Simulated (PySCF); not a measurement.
PySCF job for Si(H)2(OH)(OSiH3) (H6O2Si2), SMILES O([SiH3])[SiH2]O, PBE/def2-TZVP. Coordinates come from a PBE-D3(BJ)/def2-SVP optimisation. One conformer was computed; it need not be the lowest.

```python
import numpy as np
from pyscf import gto, scf, dft, lo
from pyscf.data import radii
from pyscf.prop.polarizability import rks as pol

mol = gto.M(
    atom='''
    Si    1.12303306    0.20839246   -0.57789136
    O     1.97696208   -0.02900802    0.84208824
    O    -0.44567311   -0.36489117   -0.47686590
    Si   -1.86543721   -0.01581673    0.34635992
    H     1.74147320   -0.52921502   -1.72889373
    H     1.11983607    1.69242095   -0.77179789
    H     2.18136935   -0.95605356    1.05588981
    H    -1.98899411    1.46592527    0.58787187
    H    -1.89210534   -0.73266694    1.66860798
    H    -3.01823259   -0.48527741   -0.49201660
    ''',
    basis='def2-TZVP',
    charge=0,
    spin=0,
    max_memory=1600,
    verbose=4,
)
mf = dft.RKS(mol, xc='pbe').density_fit(auxbasis='def2-universal-jkfit')
mf.grids.level = 3
mf.conv_tol = 1e-10
mf.max_cycle = 100
mf.kernel()
mf.analyze()

# [left out here: the lines that compute and print the populations, bond orders and multipoles]
```

Program output:

```
PySCF version 2.14.0

[INPUT] verbose = 4
[INPUT] num. atoms = 10
[INPUT] num. electrons = 50
[INPUT] charge = 0
[INPUT] spin (= nelec alpha-beta = 2S) = 0
[INPUT] symmetry False subgroup None
[INPUT] Mole.unit = angstrom
[INPUT] Symbol           X                Y                Z      unit          X                Y                Z       unit  Magmom
[INPUT]  1 Si     1.123033060000   0.208392460000  -0.577891360000 AA    2.122224912232   0.393804675824  -1.092056400152 Bohr   0.0
[INPUT]  2 O      1.976962080000  -0.029008020000   0.842088240000 AA    3.735916889850  -0.054817213216   1.591316146317 Bohr   0.0
[INPUT]  3 O     -0.445673110000  -0.364891170000  -0.476865900000 AA   -0.842200118983  -0.689544376572  -0.901145949144 Bohr   0.0
[INPUT]  4 Si    -1.865437210000  -0.015816730000   0.346359920000 AA   -3.525165429473  -0.029889287886   0.654525389326 Bohr   0.0
[INPUT]  5 H      1.741473200000  -0.529215020000  -1.728893730000 AA    3.290907401270  -1.000071448806  -3.267135648178 Bohr   0.0
[INPUT]  6 H      1.119836070000   1.692420950000  -0.771797890000 AA    2.116183476709   3.198212082976  -1.458486635617 Bohr   0.0
[INPUT]  7 H      2.181369350000  -0.956053560000   1.055889810000 AA    4.122190648021  -1.806679388815   1.995342558619 Bohr   0.0
[INPUT]  8 H     -1.988994110000   1.465925270000   0.587871870000 AA   -3.758654131273   2.770197279379   1.110916830636 Bohr   0.0
[INPUT]  9 H     -1.892105340000  -0.732666940000   1.668607980000 AA   -3.575560891427  -1.384539857123   3.153212091464 Bohr   0.0
[INPUT] 10 H     -3.018232590000  -0.485277410000  -0.492016600000 AA   -5.703632975337  -0.917041399338  -0.929776622740 Bohr   0.0

nuclear repulsion = 228.280798662133
number of shells = 72
number of NR pGTOs = 266
number of NR cGTOs = 172
basis = def2-TZVP
ecp = {}


[settings echo left out]
init E= -732.800742575964
  HOMO = -0.338343154846114  LUMO = -0.0721046821774346  gap/eV = 7.24472
[...]
MO #98  energy= 1.62894788882686   occ= 0
MO #99  energy= 1.66465647698196   occ= 0
MO #100 energy= 1.6853742089736    occ= 0
MO #101 energy= 1.73208418460746   occ= 0
MO #102 energy= 1.75963234830131   occ= 0
MO #103 energy= 1.77965879785706   occ= 0
MO #104 energy= 1.81122679240815   occ= 0
MO #105 energy= 1.84302202195826   occ= 0
MO #106 energy= 1.85015861855539   occ= 0
MO #107 energy= 1.87413365526947   occ= 0
MO #108 energy= 1.90430250012812   occ= 0
MO #109 energy= 1.92994554476106   occ= 0
MO #110 energy= 1.94757245131678   occ= 0
MO #111 energy= 1.95816492538959   occ= 0
MO #112 energy= 1.96923827867991   occ= 0
MO #113 energy= 2.0291637986874    occ= 0
MO #114 energy= 2.07428110968086   occ= 0
MO #115 energy= 2.11024968177123   occ= 0
MO #116 energy= 2.14917230510325   occ= 0
MO #117 energy= 2.1636367026873    occ= 0
MO #118 energy= 2.19279204693615   occ= 0
MO #119 energy= 2.20895523607687   occ= 0
MO #120 energy= 2.24144638478712   occ= 0
MO #121 energy= 2.27633162115196   occ= 0
MO #122 energy= 2.32195127976222   occ= 0
MO #123 energy= 2.36790690062776   occ= 0
MO #124 energy= 2.36833584852623   occ= 0
MO #125 energy= 2.54350946420948   occ= 0
MO #126 energy= 2.5922504895721    occ= 0
MO #127 energy= 2.59931765934566   occ= 0
MO #128 energy= 2.64217986225873   occ= 0
MO #129 energy= 2.70607529714657   occ= 0
MO #130 energy= 2.73698590338227   occ= 0
MO #131 energy= 2.7546415805082    occ= 0
MO #132 energy= 2.78094272125823   occ= 0
MO #133 energy= 2.79326795241764   occ= 0
MO #134 energy= 2.81864472390356   occ= 0
MO #135 energy= 3.19061217990468   occ= 0
MO #136 energy= 3.30215469962853   occ= 0
MO #137 energy= 3.37836786781019   occ= 0
MO #138 energy= 3.6887147981335    occ= 0
MO #139 energy= 4.99380760292732   occ= 0
MO #140 energy= 4.99704546239185   occ= 0
MO #141 energy= 5.01463162838632   occ= 0
MO #142 energy= 5.01855499352628   occ= 0
MO #143 energy= 5.03516707976355   occ= 0
MO #144 energy= 5.04254950235168   occ= 0
MO #145 energy= 5.1002074012795    occ= 0
MO #146 energy= 5.12723122369405   occ= 0
MO #147 energy= 5.15676792562582   occ= 0
MO #148 energy= 5.20453649318632   occ= 0
MO #149 energy= 5.22565232084852   occ= 0
MO #150 energy= 5.29229980328258   occ= 0
MO #151 energy= 5.33142857695818   occ= 0
MO #152 energy= 5.98541063070451   occ= 0
MO #153 energy= 6.00760477999949   occ= 0
MO #154 energy= 6.01651456965658   occ= 0
MO #155 energy= 6.06392183539909   occ= 0
MO #156 energy= 6.20890433605081   occ= 0
MO #157 energy= 6.21369072109981   occ= 0
MO #158 energy= 6.27878983603304   occ= 0
MO #159 energy= 6.30473963272374   occ= 0
MO #160 energy= 6.35308223974135   occ= 0
MO #161 energy= 6.38697108904541   occ= 0
MO #162 energy= 6.44163466247342   occ= 0
MO #163 energy= 6.4855869524237    occ= 0
MO #164 energy= 6.53557829449415   occ= 0
MO #165 energy= 6.64751715736613   occ= 0
MO #166 energy= 6.76463610845762   occ= 0
MO #167 energy= 6.86068308374336   occ= 0
MO #168 energy= 6.94665182263422   occ= 0
MO #169 energy= 10.8446352131595   occ= 0
MO #170 energy= 11.1766649395654   occ= 0
MO #171 energy= 43.0458484108878   occ= 0
MO #172 energy= 43.2019317755568   occ= 0
 ** Mulliken pop on meta-lowdin orthogonal AOs  **
 ** Mulliken pop  **
pop of  0 Si 1s           1.99998
pop of  0 Si 2s           1.99957
pop of  0 Si 3s           0.97314
pop of  0 Si 4s           0.00520
pop of  0 Si 5s           0.00042
pop of  0 Si 2px          1.99979
pop of  0 Si 2py          1.99980
pop of  0 Si 2pz          1.99980
pop of  0 Si 3px          0.50589
pop of  0 Si 3py          0.80110
pop of  0 Si 3pz          0.60068
pop of  0 Si 4px          0.00868
pop of  0 Si 4py          0.01141
pop of  0 Si 4pz          0.01173
pop of  0 Si 5px          0.00221
pop of  0 Si 5py          0.00072
pop of  0 Si 5pz          0.00155
pop of  0 Si 6px          0.00022
pop of  0 Si 6py          0.00009
pop of  0 Si 6pz          0.00017
pop of  0 Si 3dxy         0.01107
pop of  0 Si 3dyz         0.00829
pop of  0 Si 3dz^2        0.01269
pop of  0 Si 3dxz         0.01394
pop of  0 Si 3dx2-y2      0.01369
pop of  0 Si 4dxy         0.00147
pop of  0 Si 4dyz         0.00148
pop of  0 Si 4dz^2        0.00228
pop of  0 Si 4dxz         0.00315
pop of  0 Si 4dx2-y2      0.00299
pop of  0 Si 4f-3         0.00053
pop of  0 Si 4f-2         0.00012
pop of  0 Si 4f-1         0.00037
pop of  0 Si 4f+0         0.00042
pop of  0 Si 4f+1         0.00080
pop of  0 Si 4f+2         0.00089
pop of  0 Si 4f+3         0.00044
pop of  1 O 1s            1.99993
pop of  1 O 2s            1.65345
pop of  1 O 3s            0.00312
pop of  1 O 4s            0.00111
pop of  1 O 5s            0.00011
pop of  1 O 2px           1.79732
pop of  1 O 2py           1.52373
pop of  1 O 2pz           1.71242
pop of  1 O 3px           0.00485
pop of  1 O 3py           0.00347
pop of  1 O 3pz           0.00474
pop of  1 O 4px           0.00051
pop of  1 O 4py           0.00032
pop of  1 O 4pz           0.00100
pop of  1 O 3dxy          0.00115
pop of  1 O 3dyz          0.00157
pop of  1 O 3dz^2         0.00304
pop of  1 O 3dxz          0.00290
pop of  1 O 3dx2-y2       0.00329
pop of  1 O 4dxy          0.00009
pop of  1 O 4dyz          0.00018
pop of  1 O 4dz^2         0.00039
pop of  1 O 4dxz          0.00048
pop of  1 O 4dx2-y2       0.00023
pop of  1 O 4f-3          0.00019
pop of  1 O 4f-2          0.00012
pop of  1 O 4f-1          0.00010
pop of  1 O 4f+0          0.00011
pop of  1 O 4f+1          0.00023
pop of  1 O 4f+2          0.00019
pop of  1 O 4f+3          0.00014
pop of  2 O 1s            1.99993
pop of  2 O 2s            1.63697
pop of  2 O 3s            0.00176
pop of  2 O 4s            0.00100
pop of  2 O 5s            0.00014
pop of  2 O 2px           1.55399
pop of  2 O 2py           1.80475
pop of  2 O 2pz           1.76917
pop of  2 O 3px           0.00151
pop of  2 O 3py           0.00602
pop of  2 O 3pz           0.00437
pop of  2 O 4px           0.00222
pop of  2 O 4py           0.00059
pop of  2 O 4pz           0.00063
pop of  2 O 3dxy          0.00151
pop of  2 O 3dyz          0.00146
pop of  2 O 3dz^2         0.00126
pop of  2 O 3dxz          0.00141
pop of  2 O 3dx2-y2       0.00175
pop of  2 O 4dxy          0.00027
pop of  2 O 4dyz          0.00024
pop of  2 O 4dz^2         0.00020
pop of  2 O 4dxz          0.00022
pop of  2 O 4dx2-y2       0.00026
pop of  2 O 4f-3          0.00033
pop of  2 O 4f-2          0.00009
pop of  2 O 4f-1          0.00002
pop of  2 O 4f+0          0.00014
pop of  2 O 4f+1          0.00029
pop of  2 O 4f+2          0.00028
pop of  2 O 4f+3          0.00028
pop of  3 Si 1s           1.99998
pop of  3 Si 2s           1.99956
pop of  3 Si 3s           1.05878
pop of  3 Si 4s           0.00440
pop of  3 Si 5s           0.00034
pop of  3 Si 2px          1.99979
pop of  3 Si 2py          1.99980
pop of  3 Si 2pz          1.99979
pop of  3 Si 3px          0.57639
pop of  3 Si 3py          0.83548
pop of  3 Si 3pz          0.76131
pop of  3 Si 4px          0.00809
pop of  3 Si 4py          0.01024
pop of  3 Si 4pz          0.01062
pop of  3 Si 5px          0.00152
pop of  3 Si 5py          0.00058
pop of  3 Si 5pz          0.00091
pop of  3 Si 6px          0.00016
pop of  3 Si 6py          0.00008
pop of  3 Si 6pz          0.00010
pop of  3 Si 3dxy         0.00850
pop of  3 Si 3dyz         0.00585
pop of  3 Si 3dz^2        0.00995
pop of  3 Si 3dxz         0.00932
pop of  3 Si 3dx2-y2      0.00994
pop of  3 Si 4dxy         0.00100
pop of  3 Si 4dyz         0.00136
pop of  3 Si 4dz^2        0.00142
pop of  3 Si 4dxz         0.00198
pop of  3 Si 4dx2-y2      0.00229
pop of  3 Si 4f-3         0.00043
pop of  3 Si 4f-2         0.00013
pop of  3 Si 4f-1         0.00055
pop of  3 Si 4f+0         0.00026
pop of  3 Si 4f+1         0.00021
pop of  3 Si 4f+2         0.00074
pop of  3 Si 4f+3         0.00026
pop of  4 H 1s            1.10721
pop of  4 H 2s            0.00355
pop of  4 H 3s            0.00128
pop of  4 H 2px           0.00093
pop of  4 H 2py           0.00130
pop of  4 H 2pz           0.00245
pop of  5 H 1s            1.10244
pop of  5 H 2s            0.00361
pop of  5 H 3s            0.00110
pop of  5 H 2px           0.00025
pop of  5 H 2py           0.00431
pop of  5 H 2pz           0.00013
pop of  6 H 1s            0.63671
pop of  6 H 2s            0.00650
pop of  6 H 3s            0.00583
pop of  6 H 2px           0.00153
pop of  6 H 2py           0.00086
pop of  6 H 2pz           0.00130
pop of  7 H 1s            1.09085
pop of  7 H 2s            0.00332
pop of  7 H 3s            0.00103
pop of  7 H 2px           0.00014
pop of  7 H 2py           0.00369
pop of  7 H 2pz           0.00012
pop of  8 H 1s            1.08914
pop of  8 H 2s            0.00331
pop of  8 H 3s            0.00097
pop of  8 H 2px           0.00015
pop of  8 H 2py           0.00100
pop of  8 H 2pz           0.00285
pop of  9 H 1s            1.08152
pop of  9 H 2s            0.00342
pop of  9 H 3s            0.00077
pop of  9 H 2px           0.00206
pop of  9 H 2py           0.00046
pop of  9 H 2pz           0.00144
 [note: PySCF takes these on meta-Lowdin orbitals]
 ** Mulliken atomic charges  **
charge of    0Si =      1.00322
charge of    1O =     -0.72050
charge of    2O =     -0.79305
charge of    3Si =      0.67789
charge of    4H =     -0.11672
charge of    5H =     -0.11184
charge of    6H =      0.34725
charge of    7H =     -0.09915
charge of    8H =     -0.09743
charge of    9H =     -0.08967
Dipole moment(X, Y, Z, Debye):  0.10748, -0.97697,  0.09368
Mulliken charges [ 0.427  -0.4835 -0.3416  0.2671 -0.0471 -0.0406  0.3118 -0.0319 -0.0339
 -0.0273] spin [0. 0. 0. 0. 0. 0. 0. 0. 0. 0.]
lowdin charges [ 0.0314 -0.1265 -0.0224  0.1399 -0.0446 -0.0372  0.1804 -0.04   -0.042
 -0.0391] spin [0. 0. 0. 0. 0. 0. 0. 0. 0. 0.]
meta_lowdin charges [ 1.0032 -0.7205 -0.7931  0.6779 -0.1167 -0.1118  0.3473 -0.0992 -0.0974
 -0.0897] spin [0. 0. 0. 0. 0. 0. 0. 0. 0. 0.]
IAO charges [ 1.1307 -0.7673 -0.8477  0.804  -0.1523 -0.1467  0.3636 -0.1322 -0.1306
 -0.1214] spin [0. 0. 0. 0. 0. 0. 0. 0. 0. 0.]
bond order Si1-O2: Mayer 1.248, Wiberg (Lowdin) 1.712
bond order Si1-O3: Mayer 1.154, Wiberg (Lowdin) 1.575
bond order Si1-Si4: Mayer 0.070, Wiberg (Lowdin) 0.205
bond order O3-Si4: Mayer 1.148, Wiberg (Lowdin) 1.578
bond order Si1-H5: Mayer 0.917, Wiberg (Lowdin) 0.935
bond order Si1-H6: Mayer 0.926, Wiberg (Lowdin) 0.932
bond order Si1-H7: Mayer 0.034, Wiberg (Lowdin) 0.111
bond order O2-H7: Mayer 0.879, Wiberg (Lowdin) 1.014
bond order Si4-H8: Mayer 0.932, Wiberg (Lowdin) 0.964
bond order Si4-H9: Mayer 0.932, Wiberg (Lowdin) 0.968
bond order Si4-H10: Mayer 0.939, Wiberg (Lowdin) 0.970
dipole / D [ 0.1075 -0.977   0.0937] traceless quadrupole (Buckingham) / D A [[ 0.6816 -5.2898 -1.0467]
 [-5.2898  1.1077 -3.6042]
 [-1.0467 -3.6042 -1.7893]]
ESP charges [ 0.5427 -0.6028 -0.3433  0.3296 -0.1037 -0.0577  0.4132 -0.0584 -0.0588
 -0.0608]
Isotropic polarizability 59.7630811578
Polarizability anisotropy 9.96441996852
```

Self-consistency was reached. The polarizabilities are in bohr³. The printed anisotropy is formed from the diagonal elements of the tensor only; the off-diagonal elements are not zero in these axes, so the rotationally invariant anisotropy is larger.
